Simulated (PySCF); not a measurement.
Compound: C2H8F2GeSi.
Geometry (PBE0-D3(BJ)/def2-SVP, Å), atoms numbered from 1 in this order:
```xyz
14
C2H8F2GeSi angstrom
F      2.7923    1.5731   -0.0884
C      1.6812    0.9341   -0.5378
F      2.0671    0.0277   -1.4813
Si     0.8201   -0.0063    0.9010
C     -0.5372   -1.0897    0.1986
Ge    -1.9529   -0.1553   -0.7852
H      1.0453    1.6845   -1.0454
H      1.8773   -0.8088    1.5835
H      0.2759    1.0116    1.8499
H     -0.0791   -1.8280   -0.4802
H     -1.0106   -1.6531    1.0198
H     -2.5953    0.9181    0.1143
H     -3.0331   -1.1567   -1.2323
H     -1.3582    0.5335   -2.0283
```

Level: PBE0/pcSseg-1 and CAM-B3LYP/def2-SVPD in PySCF, non-relativistic, on one gas-phase PBE0-D3(BJ)/def2-SVP geometry that isn't relaxed in the solvent. The solvent is an IEF-PCM continuum (Bondi radii, 1.10 Å for H, scaled by 1.2). Specific hydrogen bonds and non-electrostatic terms are outside this model. Spin–orbit coupling is left out although an atom past zinc is present.

Gas phase at PBE0/pcSseg-1: HOMO -8.43 eV, LUMO 0.37 eV, dipole 2.24 D.

**Question.** What does the continuum do to the energy, the frontier levels and the dipole at PBE0/pcSseg-1 in tetrahydrofuran and acetonitrile?

**Answer.** 
```
        solvent      ε  E(solvent) − E(gas) (kJ/mol)  polarisation term (kJ/mol)  distortion of the solute (kJ/mol)  HOMO (eV)  LUMO (eV)  dipole (D)
tetrahydrofuran  7.426                        -10.86                      -12.03                               1.17      -8.34       0.62        2.58
   acetonitrile  35.69                        -13.04                      -14.76                               1.72      -8.32       0.66        2.65
```

The first energy column is the sum of the next two and covers electrostatics alone. From tetrahydrofuran to acetonitrile the lowering changes by a factor 1.20, Onsager's factor (ε − 1)/(2ε + 1) by 1.18 and ε itself by 4.8.

**Question.** Which radius a makes the point-dipole formula ΔE = −[(ε − 1)/(2ε + 1)]·μ²/a³ give the value in acetonitrile, with the gas-phase dipole?

**Answer.** μ = 0.882 au and |ΔE| = 0.00497 Eh give a = 2.23 Å; the farthest nucleus lies 3.42 Å from the centroid of the nuclei, so such a sphere wouldn't even hold the nuclei. The formula assumes a rigid point dipole at the centre of a sphere.

**Question.** Give the dipole vector in the frame of the coordinates (D, pointing from negative to positive charge), gas and acetonitrile.

**Answer.** Gas (-2.07, -0.60, 0.62), solvent (-2.46, -0.66, 0.73). Its length changes by +18 % and its direction by 1°.

**Question.** Which Hirshfeld charges (PBE0/pcSseg-1) respond most in acetonitrile (means over atoms taken as equivalent)?

**Answer.** 
```
      atoms                    environment  gas (e)  solvent (e)  change
         H7               methine hydrogen   +0.040       +0.052  +0.012
      F1/F3        fluorine of a CF2 group   -0.111       -0.122  -0.011
    H10/H11             methylene hydrogen   +0.046       +0.051  +0.005
         C5    sp3 carbon bound to silicon   -0.239       -0.236  +0.003
        Ge6  germanium bonded to C and 3 H   +0.308       +0.310  +0.002
        Si4                   SiH2 silicon   +0.321       +0.323  +0.002
H12/H13/H14                  Ge–H hydrogen   -0.069       -0.071  -0.002
      H8/H9                  Si–H hydrogen   -0.073       -0.075  -0.002
```

**Question.** Which Mayer bond orders change most in acetonitrile?

**Answer.** 
```json
{"bond": "F1–C2", "length (Å)": "1.358", "gas": "0.921", "solvent": "0.905", "change": "-0.016"}
{"bond": "Si4–C5", "length (Å)": "1.873", "gas": "0.908", "solvent": "0.921", "change": "+0.013"}
{"bond": "C2–F3", "length (Å)": "1.364", "gas": "0.903", "solvent": "0.891", "change": "-0.012"}
{"bond": "C5–Ge6", "length (Å)": "1.961", "gas": "0.944", "solvent": "0.951", "change": "+0.007"}
{"bond": "C5–H11", "length (Å)": "1.103", "gas": "0.924", "solvent": "0.918", "change": "-0.006"}
{"bond": "C2–Si4", "length (Å)": "1.923", "gas": "0.859", "solvent": "0.854", "change": "-0.005"}
{"bond": "Si4–H8", "length (Å)": "1.493", "gas": "0.963", "solvent": "0.959", "change": "-0.004"}
{"bond": "C5–H10", "length (Å)": "1.103", "gas": "0.917", "solvent": "0.913", "change": "-0.004"}
```

Gas phase at CAM-B3LYP/def2-SVPD: HOMO -10.00 eV, LUMO 0.74 eV, dipole 2.42 D.

**Question.** What does the continuum do to the energy, the frontier levels and the dipole at CAM-B3LYP/def2-SVPD in acetonitrile?

**Answer.** 
```
     solvent      ε  E(solvent) − E(gas) (kJ/mol)  polarisation term (kJ/mol)  distortion of the solute (kJ/mol)  HOMO (eV)  LUMO (eV)  dipole (D)
acetonitrile  35.69                        -14.20                      -16.50                               2.30      -9.87       1.03        2.93
```

**Question.** How does the static polarisability (CAM-B3LYP/def2-SVPD, frozen core, with the continuum's full static response) change?

**Answer.** 
```tsv
medium	isotropic (au)	principal values (au)	⟨r²⟩ of the electrons (bohr²)
gas	84.4	76.2, 79.9, 97.0	1514.6
acetonitrile	113.4	106.9, 108.8, 124.6	1515.8
```

The isotropic value in acetonitrile is 1.34 times the gas-phase one; no cavity-field correction is applied. ⟨r²⟩ is taken about the centre of nuclear charge.

Wall-clock times with 14 atoms in the input: PBE0/pcSseg-1 NMR shielding (3 runs), 40 to 45 s each; TDDFT CAM-B3LYP/def2-SVPD (2 runs), 82 s to 8.7 min each. They ran on one thread of Arm Neoverse N1. This isn't a like-for-like benchmark. The hosts were shared with other jobs.
